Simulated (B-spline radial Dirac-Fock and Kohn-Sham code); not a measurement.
Auger decay of the N1 hole in Bh⁷⁺

System: bohrium as Bh⁷⁺, configuration [Rn] 5f14 (predicted ground configuration).

Calculated with a radial B-spline solver, using one-electron (LDA, Dirac) transition rates at Dirac-Fock energies. Kinetic energies are configuration averages from the vacuum level; the two-hole energies are estimated from single-hole states.

```tsv
transition	kinetic energy (eV)	width (meV)	share (%)
N1-N3O1	28.53	708	4.9
N1-N2O6	69.62	1630	11.3
N1-N2O7	73.89	1760	12.2
N1-N2P3	82.93	275	1.9
N1-N3O2	129.0	927	6.4
N1-N3O3	284.8	550	3.8
N1-N4O1	383.9	356	2.5
N1-N3O4	433.0	411	2.9
N1-N3O5	456.3	508	3.5
N1-N5O1	479.3	485	3.4
N1-N6N7	762.7	340	2.4
N1-N7N7	791.1	305	2.1
N1-N6O1	947.9	428	3.0
N1-N7O1	974.6	547	3.8
N1-N6O3	1203.9	352	2.4
N1-N7O3	1230.8	332	2.3
```

Coster-Kronig rates are the weakest part of this model and often come out 1.5 to 2.5 times too large. The listed channels hold 69 % of the non-radiative rate. Summed by principal shells, of 14.4 eV in all: NNO 75.5 %, NNP 11.1 %, NNN 8.0 %, NOO 4.5 %, NOP 0.8 %.
